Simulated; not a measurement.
Cu(CO)(NH2) (CH₂CuNO). Charge 0, multiplicity 1. Geometry B3LYP-D4/def2-SVP, basis def2-TZVP.

Cartesian coordinates in Å:
```
Cu 0.1140 -0.1413 0.2445
C 1.0099 -0.5299 1.7606
O 1.5937 -0.7278 2.7176
N -0.7774 0.2493 -1.2663
H -1.6162 0.8250 -1.2822
H -0.3241 0.3246 -2.1741
```

```
run  HOMO (eV)  LUMO (eV)
  A      -5.78      -2.00
  B      -6.74      -1.03
  C      -5.36      -2.42
  D      -5.06      -3.15
  E      -4.82      -2.87
```

Q: The runs used BHLYP, LDA (SPW92), PBE, PBE0, r2SCANh. Estimate which is which.

A: A PBE0 (25 % exact exchange); B BHLYP (50 % exact exchange); C r2SCANh (10 % exact exchange); D LDA (SPW92) (0 % exact exchange); E PBE (0 % exact exchange). Exact exchange lowers occupied and raises empty levels; among semilocal functionals meta-GGAs tend to open the gap a little, and such runs are hard to tell apart. The gap grows from 1.91 eV (LDA (SPW92)) to 5.71 eV (BHLYP).

Time and hardware: 5 timed runs behind this (inputs of 6 atoms) took 0.75 to 2.8 s of wall time each (median 1.6 s), on 4 threads of Arm Neoverse V2. The hosts were shared with other jobs. The program was a development build.
